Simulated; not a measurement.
## Redistribution: C3H7I + C4H11N → C3H9N + C4H9I

Species: C3H7I (1-iodopropane) `CCCI`, singlet; C4H11N `CC(C)(C)N`, singlet; C3H9N (propylamine) `CCCN`, singlet; C4H9I (tert-butyl iodide) `CC(C)(C)I`, singlet. The partners trade I for NH2; both sit on C, so the bond types are kept.

Shapes, held fixed at every level: PBE0-D4/def2-TZVP. Flexible molecules stand in one conformer, not always the lowest. Programs: an electronic-structure code. Electronic energies: no zero-point or thermal term.

Task: Estimate ΔE of this reaction.

Result: The highest level, CCSD(T)/def2-TZVPP, gives ΔE = +7.7 kJ/mol; the levels span +5.3 to +11.3. The column of differences is taken from that level and isn't an error. No measured value is set beside it here. For atoms past krypton def2 sets carry core potentials with scalar relativity. Correlated rows may include outer-core shells of I, which these sets cover unevenly.

```
               level                    kind  ΔE (kJ/mol)  less CCSD(T)/def2-TZVPP
       HF/def2-TZVPP            Hartree–Fock        +11.3                     +3.6
   PBE-D4/def2-TZVPP                     GGA         +5.3                     -2.4
r2SCAN-D4/def2-TZVPP                meta-GGA         +7.3                     -0.4
 B3LYP-D4/def2-TZVPP           global hybrid         +6.2                     -1.5
  wB97M-V/def2-TZVPP  range-separated hybrid         +9.2                     +1.5
  wB97X-V/def2-TZVPP  range-separated hybrid         +9.5                     +1.8
     CCSD/def2-TZVPP   coupled cluster or CI         +8.8                     +1.1
  CCSD(T)/def2-TZVPP   coupled cluster or CI         +7.7                      0.0
```

Time and hardware: 28 timed runs behind this (inputs of 11 to 16 atoms) needed 2.2 s to 10 min of wall time each (median 6.8 s), on 1 to 4 threads of various AMD EPYC, Arm Neoverse and Intel Xeon processors (where recorded), plus one NVIDIA H100 GPU for 7 of the runs. Some hosts and some GPUs were shared, so the times are rough. The program was a development build.
